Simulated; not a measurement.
C₁₂H₁₀Fe²⁺, that is [FeCp(C5H4CCH)]+ with one electron fewer. Total charge 2; triplet. Geometry PBE-D4/def2-SVP, that of the charge +1 doublet; atoms count from 1.

```csv
atom,x (Å),y (Å),z (Å)
Fe1,-0.4165,-0.0798,0.0194
C2,0.2277,-1.9600,0.5771
C3,-1.0653,-2.0899,-0.0350
C4,-2.0005,-1.3296,0.7353
C5,-1.2963,-0.7196,1.8216
C6,0.0851,-1.1081,1.7320
H7,1.1575,-2.4263,0.2263
H8,-1.2932,-2.6542,-0.9487
H9,-3.0654,-1.1956,0.5035
H10,-1.7329,-0.0561,2.5795
H11,0.8854,-0.8121,2.4225
C12,1.1686,1.1677,-0.7360
C13,2.5518,1.0014,-0.4867
C14,3.7565,0.8884,-0.2886
C15,0.2372,1.9127,0.0805
C16,-1.0643,1.8038,-0.5124
C17,-0.9558,0.9637,-1.6766
C18,0.4125,0.5538,-1.8034
H19,4.8246,0.7986,-0.1232
H20,0.5025,2.4720,0.9862
H21,-1.9796,2.2834,-0.1421
H22,-1.7735,0.6861,-2.3541
H23,0.8338,-0.1002,-2.5771
```

Single mean-field runs in def2-TZVP are fitted with def2-universal-jkfit. The charge 2 triplet is spin-contaminated (final ⟨S²⟩ up to 2.19, 2.00 for a pure state).

(1) Estimate the Mulliken populations from the PBE0/def2-TZVP orbitals of the program.

(2) Where does the spin sit?

(3) And the Mayer bond orders between heavy atoms (over 0.3)?

## Answers

(1) 
```
atom  charge (e)  spin (α − β)  d electrons
 Fe1        0.14          2.62         6.44
  C2       -0.09         -0.05            –
  C3       -0.04         -0.07            –
  C4       -0.06         -0.03            –
  C5       -0.05         -0.07            –
  C6       -0.09         -0.06            –
  H7        0.23          0.01            –
  H8        0.23          0.00            –
  H9        0.23          0.00            –
 H10        0.23          0.00            –
 H11        0.23          0.01            –
 C12        0.18         -0.09            –
 C13       -0.14          0.03            –
 C14        0.06         -0.04            –
 C15       -0.09         -0.07            –
 C16       -0.05         -0.08            –
 C17       -0.05         -0.08            –
 C18       -0.08         -0.07            –
 H19        0.27          0.00            –
 H20        0.24          0.01            –
 H21        0.23          0.01            –
 H22        0.24          0.01            –
 H23        0.24          0.01            –
```
Mulliken values depend strongly on the basis.

(2) Summed by element: Fe 2.62, C -0.67, H 0.05, of 2 unpaired in all. Largest on single atoms: Fe1 2.62, C12 -0.09, C16 -0.08.

(3) Fe1–C2 0.48 (2.06 Å); Fe1–C3 0.44 (2.11 Å); Fe1–C4 0.40 (2.14 Å); Fe1–C5 0.45 (2.11 Å); Fe1–C6 0.48 (2.06 Å); Fe1–C15 0.47 (2.10 Å); Fe1–C16 0.46 (2.06 Å); Fe1–C17 0.47 (2.06 Å); Fe1–C18 0.47 (2.10 Å); C2–C3 1.16 (1.44 Å); C2–C6 1.18 (1.44 Å); C3–C4 1.18 (1.43 Å); C4–C5 1.18 (1.43 Å); C5–C6 1.15 (1.44 Å); C12–C13 1.43 (1.42 Å); C12–C15 1.03 (1.45 Å); C12–C18 1.04 (1.45 Å); C13–C14 2.54 (1.23 Å); C15–C16 1.15 (1.43 Å); C16–C17 1.16 (1.44 Å); C17–C18 1.16 (1.43 Å).
